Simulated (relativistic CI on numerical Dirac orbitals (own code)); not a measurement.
**One change at a time: Cf78+**

Base calculation: Dirac-Coulomb-Breit CI, KLI orbitals optimised for each configuration, QED by a radiative potential, unscaled Slater integrals.

CI space (outside the closed core [Ne]): 3s²3p⁶3d², 3s²3p⁵3d³, 3s3p⁶3d³, 3s²3p⁶3d4s, 3s²3p⁶3d4p, 3s²3p⁶3d4d, 3s²3p⁵3d²4s, 3s²3p⁶3d4f, 3s²3p⁵3d²4p, 3s²3p⁶4s², 3s²3p⁵3d²4d, 3s²3p⁶4s4p, 3s3p⁶3d²4s, 3s²3p⁶3d5s, 3s3p⁶3d²4p, 3s²3p⁶3d5p, 3s²3p⁶4p4d, 3s²3p⁶3d5d, 3s²3p⁶3d5f, 3s²3p⁶3d5g, 3s3p⁶3d4s4p, 3p⁶3d⁴, 3p⁵3d⁵, 3p⁵3d⁴4s, 3p⁶3d³4s, 3p⁵3d³4s², 3s²3p⁶4s4d, 3s²3p⁵4s²4d, 3s²3p⁶4p², 3s²3p⁵4s4p², 3s3p⁶3d4s², 3s3p⁶4s²4p, 3s3p⁶4s²4d. Double excitations out of closed p, d and f shells are left out; levels of such configurations are missing from the list, as are those of other unlisted configurations, and high levels can miss mixing partners. These lack a partner that the ground configuration has and come out too high: 3s²3p⁵3d²4p, 3s²3p⁵3d²4d.

Variants: (1) one mean potential for all configurations; (2) only the first 3 configurations. Shifts of the energy above 3s²3p⁶3d² ³F2, in eV, for the lowest level and the first level of each name with at least 55 % of one term (blank where a level changes its place among those of its configuration and J or its character, or is not in the variant):

```tsv
Level	Base	Δ(1)	Δ(2)
3s²3p⁶3d² ³F2	0.000	0.000	0.000
3s²3p⁶3d² ³P0	36.671	-0.001	+0.215
3s²3p⁶3d² ³F3	275.045	+0.007	-0.097
3s²3p⁶3d² ¹G4	294.692	+0.007	-0.102
3s²3p⁶3d² ³P1	298.771	+0.005	-0.059
3s²3p⁶3d² ³F4	561.340	+0.014	-0.169
3s²3p⁶3d² ¹S0	610.599	+0.012	+0.077
3s²3p⁵3d³ ³I°7	956.093	-0.502	-0.709
```

At this charge energies of transitions that change n are usually good to better than 1 %, and those within a shell (Δn = 0) to a few per cent.

Ionisation energy from the two ground configurations alone: base 10545.8 eV. The NIST ASD value (theoretical) is 10550 eV.

LS names give the leading component of a level, which can be under half, so a name can repeat, a term be missing and a line seem to break the LS rules.

Timing: 3 timed runs behind this took 0.34 to 2.8 s of wall time each, on one thread of Arm Neoverse N1 or Arm Neoverse V2. The hosts were shared with other jobs.
